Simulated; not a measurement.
Species: Ds. Configuration: [Rn] 5f14 6d9 7s1 (a chosen configuration; the ground configuration is not known). All-electron calculation, scalar-relativistic Kohn-Sham, PBE, spin-polarised, spherical densities, point nucleus; open shells are filled with parallel spins first (spin-orbit coupling, left out, can overturn this in heavy ions); hard spherical wall at 20 bohr. Program: a radial shooting solver on a logarithmic mesh with Libxc functionals.

Normalised radial functions P(r) = r R(r), r in bohr:

```
   r/bohr * 6d up, o 6d down (the largest magnitude, 0.799, reaches the edge; | marks zero, & curves that meet)
0.0008517                             &
 0.001164                             &
  0.00159                             &
 0.002189                             &
 0.002991                             &
 0.004086                             &
 0.005582                             &
 0.007625                             &
  0.01042                             &
  0.01423                             |&
  0.01944                             |&
  0.02656                             | &
  0.03658                             |   &
  0.04997                             |     &
  0.06827                             |     &
  0.09327                             |    &
   0.1274                            &|
   0.1741                      &      |
   0.2378                     &       |
   0.3249                             | &
   0.4439                             |           &
   0.6112                             |        &
    0.835                      &      |
    1.141      &                      |
    1.559  &                          |
    2.129       &                     |
    2.909               *o            |
    3.974                      &      |
    5.429                          o* |
    7.417                            &|
```

6d up: eigenvalue -6.083 eV, 3 radial nodes at r = 0.121, 0.310, 0.738 bohr, <r> = 1.94 bohr, 90 % of the charge inside 3.02 bohr. 6d down: eigenvalue -5.161 eV, 3 radial nodes at r = 0.121, 0.310, 0.737 bohr, <r> = 1.94 bohr, 90 % of the charge inside 3.04 bohr.

The run behind this took 0.46 s (wall time) on one thread (processor not recorded).
